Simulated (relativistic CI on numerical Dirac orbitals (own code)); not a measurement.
Computed by Dirac-Coulomb-Breit CI, separate exchange-only KLI orbitals for each configuration, model QED, unscaled Slater integrals (own radial code, finite nucleus).

The strongest absorption lines from the ground level of an ion, among the configurations computed and to levels below about 372 eV (vacuum wavelength in nm, gf): 3.3433 (0.039), 3.3550 (0.061), 3.3579 (1.4), 3.3589 (0.023), 3.3734 (0.025), 3.3842 (0.049), 3.3879 (0.67), 3.3980 (0.058).

(1) Which ion is it?
A. Md⁵²⁺
B. Ac⁴⁰⁺
C. Bk⁴⁸⁺
D. Bk⁵⁰⁺

Answers

(1) C. Bk⁴⁸⁺ has 49 electrons and the ground level 4s2.4p6.4d10.4f3 4I°_9/2; the strongest line goes to 4s2.4p6.4d9.4f4 4I_9/2. The pattern of lines fixes the number of electrons, and along that sequence the line energies rise steadily with the charge (about as its square where n changes within one kind of shell, about linearly where n is kept but much faster in heavy ions where fine structure, which grows about as Z⁴, sets the gap, and irregularly where shells cross), which fixes Z. Configurations outside the model, such as inner-shell arrays, can give stronger lines. At this charge energies of transitions that change n are usually good to better than 1 %, and those within a shell (Δn = 0) to a few per cent.

LS names give the leading component of a level, which can be under half, so a name can repeat, a term be missing and a line seem to break the LS rules.

Time and hardware: the calculation behind this took 1.9 s of wall time on one thread (processor not recorded).
